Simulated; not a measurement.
Kinetic energies: the exact non-interacting value of the Kohn-Sham orbitals and orbital-free approximations, as 100 (|E| - |E exact|)/|E exact|, negative where the magnitude is too small. Species: Be3+ 1s1; Al+ [Ne] 3s2; Mn [Ar] 3d5 4s2. All-electron calculation, non-relativistic Kohn-Sham, PBE, spin-polarised, spherical densities, point nucleus. Program: a radial shooting solver on a logarithmic mesh with Libxc functionals. Every spin shell is full or empty, so the densities are truly spherical. Functionals are evaluated on that one density, not self-consistently.

functional,Be3+,Al+,Mn
exact (hartree),7.97452,241.635,1149.84
Thomas-Fermi,-8.41,-7.72,-6.63
TF + vW,+91.59,+57.07,+46.10
TF + vW/9,+2.70,-0.52,-0.77
LC94,+2.20,+0.13,-0.02
revAPBEK,+2.94,+0.67,+0.36
Perdew 92,+2.72,-0.51,-0.76
Pearson,-2.38,-1.84,-1.33
PG1,+55.17,+27.05,+20.28
Ernzerhof,+6.58,+0.20,-0.32

Timing: 3 timed runs behind this took 0.05 to 0.15 s of wall time each, on one thread (processor not recorded).
